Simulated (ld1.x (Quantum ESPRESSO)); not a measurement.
Scattering properties, TM semilocal potential for W

tungsten (W), norm-conserving Troullier–Martins (semilocal form), made with ld1.x (Quantum ESPRESSO) 7.5 (PBE, scalar-relativistic). Core [Kr] 4d10 4f14, reference 5s2 5p6 5d4 6s2 6p0. Waves: 5s (bound): rc 1.75 bohr; 5d (bound): rc 2.35 bohr; 5f channel at -0.15 Ry: rc 2.30 bohr; 5p (bound): rc 1.50 bohr. Local part: the p channel. Core correction: Bessel-smoothed model core inside 1.30 bohr.

Occupied shells without a wave of their own: 6s. They enter only through the test configuration that unscreens the potential, and ld1.x also counts them in the model core charge.

The phase is arctan(r·u′/u) with u = r·R(r), unwrapped; energies in Ry, scanned from -8 to 5 Ry. A pole is an energy at which the radial function vanishes at the test radius. The pseudo phase is shifted by a multiple of π to meet the all-electron one at the reference energy, and phase errors are pseudo minus all-electron; the curves can meet again beyond the range given. Levels narrower than the energy grid can be missing from the lists of poles.

| channel | radius (bohr) | reference energy (Ry) | poles, all-electron | poles, pseudo | unbroken range about the reference energy with phases within 0.05 rad | phase error 1 Ry above the reference energy (rad) |
| --- | --- | --- | --- | --- | --- | --- |
| s | 2.56 | -5.81 | -5.78, 2.55 | -5.80, 1.06 | not even at the reference energy | -0.002 |
| p | 2.56 | -3.18 | -3.06, 4.34 | -3.08, 4.07 | not even at the reference energy | -0.002 |
| d | 2.56 | -0.33 | 0.38 | 0.36 | above -0.4 | -0.004 |
| f | 2.56 | -0.15 | -2.42, 4.07 | 3.55 | -2.4 to 1.3 | -0.011 |

The potential misses its own reference levels by up to 2.5 eV, so it is not fit for use. ld1.x takes every shell without a wave as core, so the model core holds the 6s electrons as well and exchange and correlation see them twice. This cancels in the reference configuration, but the file is broken for other ones, and its errors say nothing about a proper core correction.

Phases in the p channel:

| E (Ry) | all-electron | pseudo |
| --- | --- | --- |
| -8.00 | 1.423 | 1.423 |
| -7.76 | 1.421 | 1.421 |
| -7.52 | 1.418 | 1.418 |
| -7.28 | 1.415 | 1.415 |
| -7.04 | 1.411 | 1.411 |
| -6.80 | 1.408 | 1.408 |
| -6.56 | 1.404 | 1.404 |
| -6.32 | 1.400 | 1.400 |
| -6.08 | 1.396 | 1.395 |
| -5.84 | 1.391 | 1.391 |
| -5.60 | 1.385 | 1.385 |
| -5.36 | 1.379 | 1.379 |
| -5.12 | 1.372 | 1.372 |
| -4.88 | 1.364 | 1.364 |
| -4.64 | 1.354 | 1.354 |
| -4.40 | 1.342 | 1.341 |
| -4.16 | 1.325 | 1.324 |
| -3.92 | 1.299 | 1.297 |
| -3.68 | 1.250 | 1.244 |
| -3.44 | 1.082 | 1.050 |
| -3.20 | -1.201 | -1.307 |
| -2.96 | -1.646 | -1.656 |
| -2.72 | -1.721 | -1.726 |
| -2.48 | -1.758 | -1.761 |
| -2.24 | -1.785 | -1.787 |
| -2.00 | -1.808 | -1.810 |
| -1.76 | -1.831 | -1.833 |
| -1.52 | -1.855 | -1.857 |
| -1.28 | -1.882 | -1.885 |
| -1.04 | -1.913 | -1.917 |
| -0.80 | -1.952 | -1.957 |
| -0.56 | -2.000 | -2.008 |
| -0.32 | -2.063 | -2.075 |
| -0.08 | -2.151 | -2.169 |
| 0.16 | -2.278 | -2.308 |
| 0.40 | -2.473 | -2.525 |
| 0.64 | -2.778 | -2.866 |
| 0.88 | -3.206 | -3.324 |
| 1.12 | -3.648 | -3.754 |
| 1.36 | -3.975 | -4.052 |
| 1.60 | -4.185 | -4.240 |
| 1.84 | -4.321 | -4.362 |
| 2.08 | -4.414 | -4.446 |
| 2.32 | -4.481 | -4.508 |
| 2.56 | -4.531 | -4.554 |
| 2.80 | -4.570 | -4.591 |
| 3.04 | -4.602 | -4.622 |
| 3.28 | -4.629 | -4.647 |
| 3.52 | -4.652 | -4.670 |
| 3.76 | -4.672 | -4.689 |
| 4.00 | -4.689 | -4.708 |
| 4.24 | -4.706 | -4.724 |
| 4.48 | -4.721 | -4.740 |
| 4.72 | -4.735 | -4.756 |
| 4.96 | -4.749 | -4.771 |

Timing: the calculation behind this took 2.4 s of wall time on one thread (processor not recorded).
